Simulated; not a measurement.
Reactions of `N=[CH][GeH2][SH]`.

Calculated with an electronic-structure code (gas phase, PBE0-D4/def2-TZVP geometries, no zero-point term in ΔE). CCSD(T)/CBS is the MP2 limit (def2-TZVPP, def2-QZVPP) plus CCSD(T) − MP2 in def2-TZVPP, frozen cores. This one scheme is used for every species. DFT in def2-TZVPP. For Ge outer-core shells are correlated without core-valence functions, which leaves a few kJ/mol of doubt a bond. Scalar relativity is left out up to krypton. Each species was taken in one conformer, which may not be the lowest.

```
                                                                  reaction  PBE0-D4 (kJ/mol)  HF/CBS(def2) (kJ/mol)
        `N=[CH][GeH2][SH]` + `[F][AlH2]` → `N=[CH][AlH][F]` + `[SH][GeH3]`                -7                     -7
                       `N=[CH][GeH2][SH]` + HCl → `[SH][GeH2][Cl]` + `C=N`               -93                   -111
                    `N=[CH][GeH2][SH]` + `C#N` → `N#[C][GeH2][SH]` + `C=N`               -37                    -50
                     `N=[CH][GeH2][SH]` + CH₃OH → `C[O][GeH2][SH]` + `C=N`               -48                    -64
`N=[CH][GeH2][SH]` + `O[SiH2]C1=NC1` → `[SH][GeH2][C]1=NC1` + `N=C[SiH2]O`                -1                      6
              `N=[CH][GeH2][SH]` + `C[SiH3]` → `N=CC[SiH3]` + `[SH][GeH3]`                 4                      3
        `N=[CH][GeH2][SH]` + `CO[SiH2]N` → `C[O][GeH2][SH]` + `N=C[SiH2]N`                63                     68
```

Question: Give the CCSD(T)/CBS values in the same order. (Estimate.)

Answer: Computed: -5, -90, -37, -52, -2, 9, 66 kJ/mol.

Largest T1 diagnostic: 0.014, for `C#N`.

Wall-clock times of runs on species here (2 to 11 atoms): PBE0-D4/def2-TZVPP single point (18 runs), 0.2 to 4.9 s each; PBE0-D4/def2-TZVP vibrational analysis (13 runs), 1.5 s to 2.8 min each. They ran on 2 to 4 threads of various AMD EPYC, Arm Neoverse and Intel Xeon processors (where recorded). Some hosts were shared, so the times are rough. The program was a development build.
